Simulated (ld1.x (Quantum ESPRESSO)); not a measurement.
**Pseudopotential generation for protactinium: TM, PBE, scalar-relativistic.**

ld1.x (Quantum ESPRESSO) 7.5 input, shortened:

```
&input
   title='Pa', zed=91., rel=1, dft='PBE', iswitch=3,
   config='[Rn] 5f2 6d1 7s1.5 7p0.5'
 /
 &inputp
   pseudotype=2, tm=.true., lloc=0,
   nlcc=.false.
 /
4
7P  2  1   0.50   0.00  3.90  3.90  0.0
6D  3  2   1.00   0.00  4.20  4.20  0.0
5F  4  3   2.00   0.00  1.45  1.45  0.0
7S  1  0   1.50   0.00  2.65  2.65  0.0
 &test
   configts(1)='5f2 6d1 7s1.5 7p0.5'
 /
```

All-electron outer shells of the reference configuration (PBE, scalar-relativistic, ld1.x):

| shell | level (eV) | outermost node (bohr) | outermost maximum (bohr) |
| --- | --- | --- | --- |
| 6s | -46.37 | 0.80 | 1.39 |
| 6p | -23.09 | 0.91 | 1.65 |
| 7s | -4.59 | 1.79 | 3.54 |
| 5f | -3.02 | 0.45 | 1.11 |
| 6d | -2.90 | 1.10 | 2.43 |
| 7p | -1.49 | 2.26 | 4.96 |

(1) Estimate the cutoffs (Ry, on a coarse ladder) from which the occupation-weighted sum of valence levels, in a spherical-Bessel basis at the reference potential, stays within 10 and 1 mRy of its value at 400 Ry.

(2) What does a ghost test show?

(3) Which valence shell sets the plane-wave cutoff?

(4) Tests: 5f2 6d1 7s2 7p0; 5f2 6d1 7s1 7p0; 5f2 6d1 7s0 7p0; 5f2 6d1.5 7s1.5 7p0; 5f1 6d2 7s1 7p0; 5f2 6d1 7s0 7p2; 5f2 6d1 7s1 7p1. Which has the largest error in its energy relative to the reference configuration, and how large is it?

Results:

(1) 100 Ry and 110 Ry.

(2) No extra level below or beside the all-electron valence levels (p, d, f, s tested). The logarithmic derivative shows an extra or strongly shifted pseudo pole above the reference energy (s near 0.48 Ry).

(3) 5f: its level needs 110 Ry to come within 1 mRy, against 30 Ry for 7s.

(4) 5f1 6d2 7s1 7p0, with +371 meV (all-electron minus pseudo) on +6.53 eV.

Timing: the calculation behind this took 4.6 s of wall time on one thread (processor not recorded).
